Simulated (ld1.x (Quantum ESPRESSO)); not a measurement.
# Building the RRKJ potential for iron (Fe) (LDA (PZ), scalar-relativistic).

| Item | Value |
| --- | --- |
| Element | Fe (Z = 26) |
| Generator | ld1.x (Quantum ESPRESSO) 7.5 |
| Type | norm-conserving RRKJ (Kleinman–Bylander form) |
| Functional | LDA (PZ) |
| Relativity | scalar-relativistic |
| Frozen core | [Ar] |
| Valence charge | 8 |
| Reference configuration | 3d6 4s0 4p0 (charge +2) |
| Partial waves | 4s (bound, empty): rc 1.65 bohr; 3d (bound): rc 1.60 bohr; 4p (bound, empty): rc 1.80 bohr |
| Local potential | the p channel |
| Core correction | a·sin(br)/r model core inside 1.50 bohr |

Task: Does the generator finish with these settings?

Result: No. ld1.x (Quantum ESPRESSO) 7.5 stopped with "compute_chi: n is too large": the Bessel-function wave could not be built (negative determinant in compute_phi), and the routine for χ then failed on it.

The run behind this lasted 0.57 s of wall time on one thread (processor not recorded).
